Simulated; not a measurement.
Saddle point of CH4BClFN, singlet (CH₄BClFN ([CH3][NH][B]([F])[Cl]) → CH₃BFN ([CH3][N][B][F]) + HCl; bonds formed: Cl2–H5; bonds broken: B1–Cl2, N3–H5), PBE0-D4/def2-TZVP structure:

```xyz
9
angstrom
B -1.0356 -0.5282 0.7204
Cl -0.2439 -2.7792 -0.2404
N -0.0646 -0.0312 0.0452
C 0.6554 1.1464 -0.3304
H 0.1651 -1.3533 -0.3368
F -2.0418 -0.8288 1.4531
H 1.7013 1.0595 -0.0282
H 0.2357 2.0417 0.1322
H 0.6284 1.2731 -1.4150
```

Energies are electronic, without zero-point energy. Barriers and step energies count from the start structure reached by relaxing down the imaginary mode; all methods use the PBE0-D4 structures, on which another method's saddle can fall below an end. Program: an electronic-structure code. Basis: def2-TZVPP, with def2-QZVPP for the basis limit. Cores are frozen in the correlated methods. B3LYP uses VWN-RPA correlation. Extrapolation: Hartree–Fock as exp(−7.88 √X), correlation as X^−2.97.

```csv
method,barrier (kJ/mol),step energy (kJ/mol)
SPW92,281.9,264.3
PBE-D4,281.0,246.2
BLYP-D4,275.0,228.1
r2SCAN-D4,?,261.7
B97M-V,310.2,258.4
PBE0-D4,305.6,263.2
B3LYP-D4,296.5,244.2
r2SCAN0-D4,314.9,271.7
BHLYP-D4,324.4,263.6
CAM-B3LYP-D4,310.0,254.5
wB97X-V,319.3,266.4
wB97M-V,?,259.7
B2PLYP,304.4,247.5
PBE-QIDH,320.3,270.0
RPA on PBE,315.7,252.4
HF,?,269.4
MP2,310.3,252.6
CCSD,327.1,259.0
CCSD(T),317.9,255.9
```

Q: Fill in the withheld barriers. (Judge from chemistry; the value comes from the calculation.)

A: The calculation gives: wB97M-V 311.2; r2SCAN-D4 298.9; HF 352.8 kJ/mol. Each is the energy of the saddle less that of the start structure, by the same method.

For comparison, the barrier by CCSD(T) at an estimated basis limit (MP2 extrapolated from triple and quadruple zeta, plus CCSD(T) − MP2 in triple zeta) is 313.9 kJ/mol.

No T1 diagnostic of these runs exceeds 0.013.

Labels in which every atom is bracketed show which atoms are joined, not bond orders.

For scale, one of the runs: CCSD(T)/def2-TZVPP, 222 basis functions (an equivalent command: `dft run in.yaml --threads 4`). Time: 110 s of wall clock on 4 CPU threads; the host was shared. Peak host memory: 3.6 GiB.
